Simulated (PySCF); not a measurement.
# Electron correlation in Es⁺ (einsteinium, charge +1)

[Rn] 5f11 7s1, one real determinant. All numbers are calculated (PySCF 2.14, scalar relativity by spin-free X2C-1e, in cc-pVDZ-X2C (9s8p6d4f1g, 100 functions)). Frozen: [Xe] 4f14 5d10; 20 electrons correlated.

MP2 pair energies summed by pair of shells (mhartree):

| pair | energy | share (%) |
| --- | --- | --- |
| 5f-5f | -298.98 | 38.9 |
| 5f-6p | -265.85 | 34.5 |
| 6p-6p | -97.04 | 12.6 |
| 5f-6s | -45.99 | 6.0 |
| 6s-6p | -22.92 | 3.0 |
| 6p-7s | -18.45 | 2.4 |
| 5f-7s | -15.49 | 2.0 |
| 6s-6s | -4.01 | 0.5 |
| 6s-7s | -0.79 | 0.1 |

Total MP2 correlation energy: -769.52 mhartree.

Same-spin part -293.81 and opposite-spin part -475.71 mhartree; SCS-MP2 scales them by 1/3 and 6/5 to -668.79 mhartree.

The reference is one real determinant that mixes LS terms of this configuration.

Cost: the PySCF run behind this took 0.95 s of wall time on one thread of Arm Neoverse V1. The host was shared, so the time is rough. Work shared with other runs, such as the integrals, isn't counted.
